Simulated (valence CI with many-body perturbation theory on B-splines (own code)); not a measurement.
# Sensitivity of CI+MBPT for Cn⁴⁹⁺

Computed by valence CI with perturbative core correlation (CI+MBPT): three valence electrons over a frozen Dirac-Fock core [Kr] 4d10 4f14, a basis of 6 s, 6 p, 5 d, 3 f, 1 g functions for each j, with the one-electron correlation potential Σ1 (screened to all orders), the two-electron term Σ2, the three-electron term Σ3, Breit, model QED; selected single and double excitations, second order for the rest, scaled by the run's own slope (own B-spline code, finite nucleus).

The last digits are not significant, and no measured levels were compared; by estimate large intervals hold to a few tenths of a per cent, small ones and those within an open d or f shell to about a per cent. The list stops below the first excitations out of the core. The start configuration was taken from a lighter ion of the sequence.

The reference run has the lowest level (5s^2 5p1/2) J=1/2 and an ionisation energy of 2356.48 eV. Its largest variational space holds 1658 state functions.

Levels are named by their leading jj configuration (3d3/2^4 stands for four electrons in 3d with j = 3/2), which in mixed levels can hold well under half, so a name can repeat and another be missing.

Changed runs:
A. QED terms on → off
B. lowest core n in screening and Σ2 2 → 2
C. size limit of the variational space 10000 → 3000
D. Davidson tolerance 2e-05 → 0.03 (bad on purpose)

Excitation energies of the reference run in cm⁻¹, and shifts in cm⁻¹:

| Level | Reference | A | B | C | D |
| --- | --- | --- | --- | --- | --- |
| (5s 5p1/2^2) J=1/2 | 912706 | +14400 | 0 | 0 | 0 |
| (5s^2 5p3/2) J=3/2 | 2215680 | +33 | 0 | 0 | 0 |
| (5s 5p1/2 5p3/2) J=3/2 | 3026870 | +14374 | 0 | 0 | 0 |
| (5s 5p1/2 5p3/2) J=5/2 | 3090410 | +14340 | 0 | 0 | 0 |
| Ionisation energy (eV) | 2356.48 | +0.46 | 0 | 0 | 0 |

No effect on these energies: B, C, D.

Run times: 4 timed runs behind this needed 70 to 75 s of wall time each, on one thread of Arm Neoverse V1. The hosts were shared with other jobs, which can slow a run.
